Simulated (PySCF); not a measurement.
HFSeZn (SMILES [F][Zn][SeH]), singlet, at a GFN2-xTB geometry (such geometries of metal compounds can be far from the true shape); PySCF with B3LYP/6-31G, IEF-PCM(water).

Starting point, a job that works:

Input for PySCF:
```python
from pyscf import gto, scf, dft, solvent

mol = gto.M(
    atom='''
Zn    0.876185   -0.218299    0.368298
F     1.300756   -1.870694    0.216390
Se   -1.088205    0.628341   -0.381113
H    -0.993383    2.021626   -0.038589
''',
    basis='6-31g',
    charge=0,
    spin=0,
    verbose=4,
)

mf = dft.RKS(mol)
mf.xc = 'b3lyp'
mf = mf.PCM()
mf.with_solvent.method = 'IEF-PCM'
mf.with_solvent.eps = 78.3553
mf.kernel()
```

It converges to -4280.82870 Eh.

Edit:
```diff
 mf = mf.PCM()
-mf.with_solvent.method = 'IEF-PCM'
+mf.with_solvent.method = 'IEFPCM-SMD'
 mf.with_solvent.eps = 78.3553
```

Task: What does the program do after this edit?

Result: The model's name is misspelt. The program stops before any SCF cycle: `RuntimeError: Unknown implicit solvent model: IEFPCM-SMD`.

Edit:
```diff
 mf.with_solvent.method = 'IEF-PCM'
-mf.with_solvent.eps = 78.3553
+mf.with_solvent.eps = 1.78
 mf.kernel()
```

Task: Predict the outcome of the edited job.

Result: The optical dielectric constant of water was typed for the static one. The run ends without an error, but with the wrong result: -4280.80051 Eh against -4280.82870 Eh for the correct input (17.69 kcal/mol).
